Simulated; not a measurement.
Input (MP2/def2-TZVP):

Input:
```yaml
crystal:
  periodic: [false, false, false]
  atoms:
    - {symbol: Mn, position_ang: [-0.00000000, -0.00000000, -0.39540770]}
    - {symbol: O, position_ang: [0.00000000, 0.00000000, 1.23564905]}
basis:
  gaussian:
    orbitals: def2-TZVP
magnetization: {spin_polarized: true, initial_magnetization: 5}
correlation: {method: mp2, electrons: outside_noble_gas}
relax: {f_tol: 0.003, max_steps: 100}
```

From its output:

```
these checks for a lower state are left out or cut short: starts, cluster_reference, orbital_swaps, neighbouring_geometries, increment
integrals: 0.03 GiB planned
662 factors; integrals over basis functions are off by at most 2.0e-4 eV
mean field: 0.18 GiB planned
mean field evaluation 2720: about -33325.5625 eV, gradient 1.0e-2 eV
mean field -33325.56245138 eV, -1224.6918312108 hartree, gradient 1.7e-10 eV, S^2 9.565513; 2 other end points of the search recorded, 0 dependent functions left out
10 core orbitals not correlated
reference -33325.56245138 eV, -1224.6918312108 hartree; 9, 4 occupied and 57, 62 virtual orbitals, 662 factors
densities: 0.16 GiB planned
second order -8.24077206 eV of doubles, -0.00000000 eV of singles
the calculation of the forces begins
relax step  70: F+E_penalty+E_count = -33333.80322344 eV  Δ(F+E_penalty+E_count) = +5.295e-4 eV  max|allowed force component| = 1.126e1 eV/Å  Δτ_max = 0.0000 Å  (266 SCF iters, rejected (line search))
Unfinished report: …
this run last wrote the structure of step 48 to input.runs//last_step.txt
Error: geometry relaxation stalled after 70 steps at max|allowed force component| = 9.39e-1 eV/Å: a line search along the steepest descent rejected every trial down to a displacement of 9.8e-6 Å, where the energy changed by +5.30e-4 eV against the -1.83e-5 eV the forces predict — the energy disagrees with the forces at that scale, which further steps cannot mend; in a Gaussian basis set `accuracy: high`, else tighten `scf.convergence` (under a hybrid functional on plane waves `scf.exx.energy_threshold` too), narrow the smearing (`scf.occupations.width`), refine the k-mesh (`kpoints`) and, where the input allows it, the basis (`basis.ecutwfc`)
```

The run did not converge; its last values are not results.
